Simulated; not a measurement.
Problem. Coulomb parameter of the 4f shell of the neodymium ion Nd+ in the model configuration [Xe] 4f2 6s1 6p2, as a second difference U = [E(n + 0.5) + E(n - 0.5) - 2 E(n)] / (0.5)^2 with all orbitals relaxed. "Bare": the charge of the atom changes with n. "Screened": the 6p shell takes up the change at fixed total charge, which measures U(4f,4f) + U(6p,6p) - 2 U(4f,6p). Calculated with a radial shooting solver on a logarithmic mesh with Libxc functionals: Dirac Kohn-Sham, BLYP, spin-unpolarised, spherical densities, finite nucleus; open shells are shared between the two j in proportion to 2j + 1; Fermi nuclear charge, rms radius 4.9123 fm. Estimate both.

Solution. U(bare) = 16.986 eV, U(screened by 6p) = 9.621 eV, against the Slater integral F0(4f,4f) = 27.496 eV with frozen orbitals.

Cost: 5 timed runs behind this took 0.14 to 0.15 s of wall time each (median 0.14 s), on one thread (processor not recorded).
